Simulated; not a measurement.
Results of a calculation; reference values are marked as such.
Species: Ce IV. Configuration: [Xe] 4f1.

Level of theory: scalar-relativistic Kohn-Sham, exchange-only PBE, spin-polarised, spherical densities, point nucleus; open shells are filled with parallel spins first (spin-orbit coupling, left out, can overturn this in heavy ions) (a radial shooting solver on a logarithmic mesh with Libxc functionals).

Energy parts (hartree):
total: -8856.0624
kinetic: 9390.1211
electron-nucleus: -21411.1103
Hartree: 3370.4123
exchange: -205.4856

Orbitals (lengths in bohr, moments of r in powers of bohr; <r^-3> diverges for s and p1/2; r(max) is where P^2 peaks):
| orbital | occ. | eigenvalue (hartree) | r(max) | <r^-3> | <r^2> | <r^4> |
|---|---|---|---|---|---|---|
| 1s up | 1 | -1480.813 | 0.01574 | - | 0.0008207 | 1.775e-06 |
| 1s down | 1 | -1480.813 | 0.01574 | - | 0.0008207 | 1.775e-06 |
| 2s up | 1 | -237.7870 | 0.08906 | - | 0.01306 | 0.0002930 |
| 2s down | 1 | -237.7870 | 0.08906 | - | 0.01306 | 0.0002930 |
| 2p up | 3 | -213.0446 | 0.07167 | 7973 | 0.01041 | 0.0002145 |
| 2p down | 3 | -213.0446 | 0.07167 | 7973 | 0.01041 | 0.0002145 |
| 3s up | 1 | -51.83836 | 0.2546 | - | 0.08873 | 0.01191 |
| 3s down | 1 | -51.82850 | 0.2546 | - | 0.08870 | 0.01191 |
| 3p up | 3 | -43.97138 | 0.2493 | 1596 | 0.08876 | 0.01245 |
| 3p down | 3 | -43.96156 | 0.2492 | 1596 | 0.08873 | 0.01244 |
| 3d up | 5 | -32.79826 | 0.2052 | 218.7 | 0.07582 | 0.01034 |
| 3d down | 5 | -32.79062 | 0.2052 | 218.7 | 0.07578 | 0.01033 |
| 4s up | 1 | -11.14592 | 0.5930 | - | 0.4582 | 0.3052 |
| 4s down | 1 | -11.11590 | 0.5929 | - | 0.4580 | 0.3050 |
| 4p up | 3 | -8.57841 | 0.6191 | 343.9 | 0.5177 | 0.4007 |
| 4p down | 3 | -8.54792 | 0.6190 | 344.0 | 0.5175 | 0.4004 |
| 4d up | 5 | -4.88448 | 0.6522 | 38.71 | 0.6423 | 0.6707 |
| 4d down | 5 | -4.85342 | 0.6520 | 38.73 | 0.6422 | 0.6712 |
| 4f up | 1 | -1.01563 | 0.7070 | 4.359 | 1.453 | 5.261 |
| 4f down | 0 | -0.98745 | 0.7071 | 4.325 | 1.485 | 5.570 |
| 5s up | 1 | -2.30157 | 1.366 | - | 2.529 | 9.303 |
| 5s down | 1 | -2.28076 | 1.370 | - | 2.546 | 9.436 |
| 5p up | 3 | -1.64887 | 1.532 | 52.62 | 3.336 | 16.64 |
| 5p down | 3 | -1.63275 | 1.537 | 51.85 | 3.366 | 16.96 |

The highest occupied level is 4f up at -27.637 eV. The density falls to 0.001 e/bohr^3 at r = 3.49 bohr.

Time and hardware: the calculation behind this took 0.24 s (wall time) on one thread (processor not recorded).
